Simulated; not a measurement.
`F/C=N/[SiH3]` + `BC` → `CB[SiH3]` + `N=CF`  (formal exchange of groups at the Si–N bond)

Computed with an electronic-structure code on PBE0-D4/def2-TZVP structures; ΔE is electronic, products minus reactants. CCSD(T)/CBS adds triple-zeta CCSD(T) − MP2 to the extrapolated MP2 energy (def2 sets, frozen cores). This one scheme is used for every species. DFT in def2-TZVPP. HSE06 is defined as in plane-wave codes. Each species was taken in one conformer, which may not be the lowest.

`F/C=N/[SiH3]`:

```xyz
8

F    -0.167   -0.323   -2.709
C    -0.313   -0.365   -1.382
N     0.402    0.311   -0.636
Si    0.310    0.343    1.096
H    -1.123   -1.058   -1.132
H     0.030    1.737    1.513
H    -0.761   -0.556    1.617
H     1.622   -0.091    1.632
```

`BC`:

```xyz
7

B     0.386    0.576    0.541
C    -0.363   -0.404   -0.395
H     0.837    1.604    0.121
H     0.589    0.298    1.689
H    -0.838    0.053   -1.264
H     0.445   -1.042   -0.796
H    -1.056   -1.085    0.104
```

`CB[SiH3]`:

```xyz
10

C     1.155   -0.886    0.614
B     0.350   -0.251   -0.549
Si   -1.283    0.909   -0.303
H     1.960   -0.147    0.786
H     1.667   -1.817    0.362
H     0.629   -0.985    1.565
H     0.737   -0.419   -1.674
H    -1.179    2.178   -1.079
H    -1.574    1.255    1.117
H    -2.462    0.162   -0.837
```

`N=CF`:

```xyz
5

N     0.255    0.577    0.717
C     0.049   -0.272   -0.166
F     0.816   -1.353   -0.241
H    -0.412    1.339    0.642
H    -0.708   -0.291   -0.953
```

```
             level  ΔE (kJ/mol)  difference from CCSD(T)/CBS
         revPBE-D4         50.9                        -13.4
           PBE0-D4         54.4                         -9.9
          HSE06-D4         54.5                         -9.8
          BHLYP-D4         72.4                          8.1
            B2PLYP         70.4                          6.1
          PBE-QIDH         64.6                          0.3
            r2SCAN         61.7                         -2.6
  CCSD(T)/def2-SVP         53.2                        -11.1
SCS-MP2/def2-QZVPP         76.0                         11.7
     MP2/CBS(def2)         75.8                         11.5
       CCSD(T)/CBS         64.3                            0
```

Largest T1 diagnostic among the species: 0.014.

In def2-TZVPP, CCSD(T) changes the Hartree–Fock value by −18.0 kJ/mol (the triples alone add −1.1 kJ/mol) and MP2 changes it by −6.5 kJ/mol. At CCSD(T), def2-SVP lies −11.1 kJ/mol from the extrapolated value and def2-TZVPP −1.2 kJ/mol.

CCSD(T)/CBS has its own doubt, a few kJ/mol and more with outer-core shells, so smaller differences from it don't rank the levels.

Wall times of runs on species here (5 to 10 atoms): revPBE-D4/def2-TZVPP single point (4 runs), 0.65 to 2.3 s each on 2 threads; PBE0-D4/def2-TZVPP single point (4 runs), 0.75 to 2.9 s each on 2 threads; BHLYP-D4/def2-TZVPP single point (4 runs), 0.75 to 2.9 s each on 2 threads; PBE0-D4/def2-TZVP relaxation (4 runs), 7 to 19 s each on 2 threads; CCSD(T)/def2-TZVPP single point (4 runs), 5.5 to 52 s each on 2 threads; CCSD(T)/def2-QZVPP single point (2 runs), 6.5 s to 5.7 min each on 2 threads, plus one NVIDIA H100 GPU for one of the runs. They ran on AMD EPYC 9R14 or Arm Neoverse V2 (where recorded). Some hosts and some GPUs were shared with other jobs. The program was a development build.
